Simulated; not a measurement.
Input (wB97M-V/def2-TZVPD):

Input:
```yaml
crystal:
  periodic: [false, false, false]
  atoms:
    - {symbol: Pb, position_ang: [-0.00000000, -0.00000000, -0.20489551]}
    - {symbol: F, position_ang: [0.00000000, 0.00000000, 1.86682576]}
basis:
  gaussian:
    orbitals: def2-TZVPD
hamiltonian:
  xc: {name: wB97M-V}
total_charge: 1
```

Output:

```
Functional definition: wB97M-V
integrals: 0.03 GiB planned
648 factors; their error is unknown
integrals: 0.07 GiB planned
203 factors; integrals over basis functions are off by at most 2.0e-5 eV
mean field: 0.35 GiB planned
mean field evaluation 1: about -7940.5784 eV, gradient 1.0e2 eV
mean field evaluation 2: about -7705.8105 eV, gradient 2.5e2 eV
mean field evaluation 4: about -7956.9538 eV, gradient 1.2e1 eV
mean field evaluation 8: about -7957.2289 eV, gradient 2.4e-1 eV
mean field evaluation 16: about -7957.2520 eV, gradient 1.9e-5 eV
mean field -7957.25195521 eV, -292.4236157350 hartree, gradient 1.9e-5 eV, S^2 0.000000; 0 other end points of the search recorded, 0 dependent functions left out
reference -7957.25199976 eV, -292.4236173721 hartree; 15, 15 occupied and 81, 81 virtual orbitals, 648 factors
Total energy: -7957.25199976 eV, -292.4236173721 hartree
```

This state (charge 1, singlet) is run at the relaxed geometry of the species with charge 0 and multiplicity 2.
